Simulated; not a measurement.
Reactions of CH$_{5}$FOSeSi, SMILES `FCO[SiH2][SeH]`.

Calculated with an electronic-structure code (gas phase, PBE0-D4/def2-TZVP geometries, no zero-point term in ΔE). CBS: MP2 limit from def2 TZ/QZ plus the TZ coupled-cluster correction, frozen cores. This one scheme is used for every species. Functionals use def2-TZVPP. Open shells (•) are unrestricted, without spin–orbit coupling. For Br, Ge, Se outer-core shells are correlated without core-valence functions, which leaves a few kJ/mol of doubt a bond. Scalar relativity is left out up to krypton. Each species was taken in one conformer, which may not be the lowest.

| reaction | PBE-D4 (kJ/mol) | ωB97X-V (kJ/mol) | r2SCAN-D4 (kJ/mol) | HF/CBS(def2) (kJ/mol) |
| --- | --- | --- | --- | --- |
| `FCO[SiH2][SeH]` + H₂ → `FCO[SiH3]` + H₂Se | 59 | 49 | 58 | 26 |
| `FCO[SiH2][SeH]` + `[BH2][AlH][OH]` → `[OH][AlH][BH][SeH]` + `FCO[SiH3]` | -49 | -36 | -45 | -22 |
| `FCO[SiH2][SeH]` + HBr → `FCO[SiH2]Br` + H₂Se | -27 | -33 | -32 | -43 |
| `FCO[SiH2][SeH]` → `[O]CF`• + `[SiH2][SeH]`• | 429 | 468 | 435 | 359 |
| `FCO[SiH2][SeH]` + `C[SiH2][Zn][NH2]` → `C[SiH2][SiH2][SeH]` + `[NH2][Zn][O]CF` | 55 | 57 | 58 | 62 |
| `FCO[SiH2][SeH]` + `BCl` → `FCO[SiH2]BCl` + H₂Se | 85 | 89 | 91 | 97 |
| `FCO[SiH2][SeH]` + `[Cl][GeH3]` → `[Cl][GeH2][SeH]` + `FCO[SiH3]` | 19 | 17 | 19 | 10 |
| `FCO[SiH2][SeH]` + H–F → `FCO[SiH2]F` + H₂Se | -65 | -83 | -80 | -109 |
| `FCO[SiH2][SeH]` + `C[SiH2]N` → `C[SiH2]NCF` + `O[SiH2][SeH]` | -18 | -14 | -15 | -7 |
| `FCO[SiH2][SeH]` → `OC(F)([SiH3])[SeH]` | 208 | 226 | 224 | 265 |

Give the CCSD(T)/CBS values in the same order. (Best estimate.)

The program gave: 56, -41, -32, 489, 57, 94, 18, -75, -16, 230 kJ/mol.

Largest T1 diagnostic: 0.021, for `[O]CF`•.

Wall-clock times of runs on species here (2 to 13 atoms): PBE0-D4/def2-TZVPP single point (23 runs), 0.05 to 7.5 s each on 2 to 4 threads; CCSD(T)/def2-TZVPP single point (21 runs), 0.1 s to 4.9 min each on 2 to 4 threads, plus one NVIDIA H100 GPU for 2 of the runs. They ran on various AMD EPYC, Arm Neoverse and Intel Xeon processors (where recorded). Some hosts and some GPUs were shared, so the times are rough. The program was a development build.
